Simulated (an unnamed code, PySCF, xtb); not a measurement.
Reaction 3 R1 + R2 + 2 R3 → 5 P1 + P2, each structure at its B3LYP-D3(BJ)/def2-SVP stationary point, reached from a drawn start (curvature not checked).
R1, CH4 (SMILES C) (charge 0, multiplicity 1):
```xyz
5

C      0.00000     0.00000     0.00000
H      0.63466     0.63466     0.63466
H     -0.63466    -0.63466     0.63466
H      0.63466    -0.63466    -0.63466
H     -0.63466     0.63466    -0.63466
```
P1, H2 (SMILES [H][H]) (charge 0, multiplicity 1):
```xyz
2

H      0.0000     0.0000     0.3804
H      0.0000     0.0000    -0.3804
```
R2: NH3 (SMILES N), charge 0, multiplicity 1.
R3: SiH4 (SMILES [SiH4]), charge 0, multiplicity 1.
P2: C3H13NSi2 (SMILES C[Si](C)(C)N[SiH3]), charge 0, multiplicity 1.

P less R. No zero-point or thermal terms. One arrangement of each flexible species, with no search for the lowest.

The values were computed with the unnamed code with Gaussian orbitals; PySCF for the D3/D4 terms; xtb for the GFN methods. No computed number here is a measurement.

Q: One of these levels gives 2.99 kcal/mol for the reaction energy. Which?
A) GFN2-xTB
B) HF/cc-pV(Q+d)Z
C) HF/cc-pV(D+d)Z
D) PBE-D4/def2-TZVPP

A: D, PBE-D4/def2-TZVPP. The others give 65.72 (GFN2-xTB), 35.87 (HF/cc-pV(D+d)Z), 26.01 (HF/cc-pV(Q+d)Z)
